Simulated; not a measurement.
Results of a calculation; reference values are marked as such.
Ionisation of the hassium ion Hs+, [Rn] 5f14 6d5 7s2, to Hs2+, [Rn] 5f14 6d5 7s1, under several functionals. Scalar-relativistic Kohn-Sham, spin-polarised, spherical densities, finite nucleus; open shells are filled with parallel spins first (spin-orbit coupling, left out, can overturn this in heavy ions); a radial shooting solver on a logarithmic mesh with Libxc functionals.

functional                                      E(Hs+) (hartree)  Exc (hartree)  IE (eV)  -e(HOMO) (eV)  <r> HOMO (bohr)  IE error (eV)
PBEsol                                               -42515.4255      -626.8018   17.748         14.222            2.669         -0.452
TASK exchange with Perdew-Wang LDA correlation       -42528.5632      -631.1459   16.026         13.939            2.766         -2.174
BP86                                                 -42528.5212      -639.7132   18.033         14.439            2.667         -0.167
MS2 meta-GGA                                         -42524.5314      -633.3335   17.647         14.222            2.678         -0.553
RPBE                                                 -42526.0854      -637.3604   17.648         13.972            2.690         -0.552
exchange-only B88                                    -42520.5181      -631.6537   16.457         13.052            2.730         -1.743
exchange-only r2SCAN                                 -42523.3063      -628.7925   15.672         12.837            2.795         -2.528
r2SCAN                                               -42530.3435      -635.9289   17.205         14.200            2.729         -0.995

NIST Atomic Spectra Database: 18.2 eV (semi-empirical). Closest: BP86. The Delta-SCF values span 2.36 eV, the total energies 14.92 hartree. The highest occupied level is 7s. Open shells are spherical and high-spin; term and fine-structure splittings are not resolved. Spin-orbit splitting is averaged out at the scalar-relativistic level.

Time and hardware: 16 timed runs behind this needed 0.22 to 0.28 s of wall time each (median 0.26 s), on one thread (processor not recorded).
